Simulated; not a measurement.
All-electron atom: Lr in [Rn] 5f14 7s2 7p1. All-electron calculation, Dirac Kohn-Sham, PBE, spin-unpolarised, spherical densities, point nucleus; open shells are shared between the two j in proportion to 2j + 1. Program: a radial shooting solver on a logarithmic mesh with Libxc functionals.

Normalised radial functions P(r) = r R(r) (large component), r in bohr:

r,6p1/2,5f5/2,7s1/2
0.0005778,0.0150,0.0000,0.0232
0.0009565,0.0221,0.0000,0.0307
0.001571,0.0329,0.0000,0.0388
0.0026,0.0506,0.0000,0.0462
0.004304,0.0790,0.0000,0.0481
0.007124,0.1222,0.0001,0.0368
0.0117,0.1751,0.0006,0.0044
0.01937,0.2058,0.0033,-0.0458
0.03206,0.1259,0.0167,-0.0692
0.05307,-0.1256,0.0720,0.0035
0.08784,-0.2723,0.2389,0.0981
0.1442,0.1407,0.5141,-0.0286
0.2388,0.3089,0.5154,-0.1101
0.3953,-0.4921,-0.2581,0.1744
0.6543,0.0256,-1.0564,-0.0697
1.074,1.0259,-0.8966,-0.2599
1.779,0.6240,-0.3756,0.3137
2.944,0.1030,-0.0862,0.6257
4.873,0.0035,-0.0092,0.3328
8.003,0.0000,-0.0003,0.0561
13.25,0.0000,0.0000,0.0019

6p1/2: eigenvalue -46.752 eV, 4 radial nodes at r = 0.0426, 0.128, 0.294, 0.648 bohr, <r> = 1.30 bohr, 90 % of the charge inside 1.88 bohr. 5f5/2: eigenvalue -15.397 eV, 1 radial node at r = 0.347 bohr, <r> = 0.976 bohr, 90 % of the charge inside 1.55 bohr. 7s1/2: eigenvalue -6.524 eV, 6 radial nodes at r = 0.0123, 0.0523, 0.135, 0.293, 0.610, 1.40 bohr, <r> = 3.33 bohr, 90 % of the charge inside 4.90 bohr.

Cost: the run behind this took 0.31 s of wall time on one thread (processor not recorded).
